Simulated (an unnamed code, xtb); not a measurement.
One start relaxed at several levels (xtb for GFN2-xTB, else the unnamed code in def2-TZVP; the unnamed code runs restricted): C2H8Ge2 (intended: SMILES C=[CH][GeH2][GeH3]), torsions set: C1-C2-Ge3-Ge4 = 0 deg, C2-Ge3-Ge4-H10 = -120 deg.

```xyz
12

C      1.4663    -1.1690     0.4768
C      1.5532    -0.2047    -0.4381
Ge     0.0361     0.9059    -0.8407
Ge    -1.8168     0.2356     0.5169
H      2.3289    -1.7898     0.6959
H      0.5384    -1.3457     1.0116
H      2.4870    -0.0388    -0.9655
H      0.3870     2.3861    -0.5441
H     -0.3351     0.7497    -2.3374
H     -2.9885    -0.2074    -0.3960
H     -2.2673     1.4270     1.4001
H     -1.3891    -0.9490     1.4204
```
Charge 0, spin multiplicity 1.

The start has about Cs symmetry, which a relaxation tends to keep; saddle points are then followed down their imaginary modes, and whether a run stops on one can hang on numerical noise. Bonds are judged by distance (1.2 times the sum of covalent radii, 1.32 for bridging hydrogen, 1.5 where pieces are held stiffly; atoms across a flat four-ring of two O, N, S or halogen bridges, and doubly bridged s-block atoms, are not joined).

| level | first stationary point | lowering from it (kcal/mol) | final structure | point group | C–C bonds (Å) | C–Ge bonds (Å) | Ge–Ge bonds (Å) | lowest mode (cm⁻¹) | rough cost (core-s, shared machine) |
|---|---|---|---|---|---|---|---|---|---|
| GFN2-xTB | first-order saddle, 49i cm⁻¹ | 0.3 | same bonds | C1 | 1.323 | 1.952 | 2.378 | 50 | - |
| PBE | first-order saddle, 70i cm⁻¹ | 0.5 | same bonds | Cs | 1.337 | 1.958 | 2.439 | 49 | 1000 |
| B3LYP (VWN5) | first-order saddle, 73i cm⁻¹ | 0.5 | same bonds | Cs | 1.329 | 1.958 | 2.446 | 53 | 2000 |

PBE: Another start of this set ends 0.46 kcal/mol lower at this level (same bonds; that end against this one: another conformation, C–C–Ge–Ge torsions 114° against 0°; C1).
B3LYP (VWN5): Another start of this set ends 0.55 kcal/mol lower at this level (same bonds; that end against this one: another conformation, C–C–Ge–Ge torsions 114° against 0°; C1).
